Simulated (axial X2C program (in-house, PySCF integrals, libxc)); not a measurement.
## Which molecule has these constants?

Calculated with an in-house relativistic program for diatomic molecules, spin-free (one-electron X2C) or two-component (2c: spin–orbit coupling with atomic mean-field Coulomb and Gaunt terms, which also bring small scalar terms), in Dyall basis sets with cores contracted in-house; open shells are unrestricted.

A two-component PBE0 calculation in a Dyall 3-zeta basis gave Re = 1.721 Å, ωe = 834.3 cm⁻¹, De = 5.28 eV, dipole magnitude 1.57 D, Ω = 0.

Which molecule is it?
A. BF
B. BAt
C. BCl
D. BBr
E. BI

C. The others have BF 1.262 Å and 1406.7 cm⁻¹ (Ω = 0); BBr 1.890 Å and 683.7 cm⁻¹ (Ω = 0); BI 2.137 Å and 576.9 cm⁻¹ (Ω = 0); BAt 2.251 Å and 516.0 cm⁻¹ (Ω = 0).

Each entry is the lowest single determinant of a limited PBE0 search at one distance. De goes to single-determinant-based atoms at the same level (for ions the charge split of lowest energy) and is withheld (n/a) where an atom does not fit its ground term or J level. Main or longest-lived isotopes. Some light 2c atoms are not at their ground J level, so De misses part of their lowering (0.04 eV or less). The functionals have no current term, which raises determinants with orbital currents.

Run times: 5 timed runs behind this (inputs of 2 atoms) took 1.3 to 7 s of wall time each (median 2.7 s), on one thread of various AMD EPYC, Arm Neoverse and Intel Xeon processors. The hosts were shared with other jobs, which can slow a run.
